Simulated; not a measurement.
Consider the redistribution: `NB[SeH]` + `O[SiH2]C[AsH2]` → `NB(O)[SeH]` + `[SiH3]C[AsH2]`.

Computed with an electronic-structure code on PBE0-D4/def2-TZVP structures; ΔE is electronic, products minus reactants. CBS: MP2 limit from def2 TZ/QZ plus the TZ coupled-cluster correction, frozen cores. Functionals use def2-TZVPP. For As, Se outer-core shells are correlated without core-valence functions, which leaves a few kJ/mol of doubt a bond. Scalar relativity is left out up to krypton. One conformer a species, not always the lowest.

```csv
level,ΔE (eV)
ωB97X-V,-0.02
r2SCAN,-0.01
```

Q: What does CCSD(T)/CBS give? (Best estimate.)

A: The calculation gave: +0.02 eV. The listed levels differ from it by -0.04, -0.03 eV.

Largest T1 diagnostic among the species: 0.011.

CCSD(T)/CBS has its own doubt, a few kJ/mol and more with outer-core shells, so smaller differences from it don't rank the levels.

Wall-clock times of runs on species here: CCSD(T)/def2-TZVPP single point (4 runs), 42 s to 3 min each. They ran on 2 to 4 threads of various Arm Neoverse and Intel Xeon processors. Shared hosts; development build.
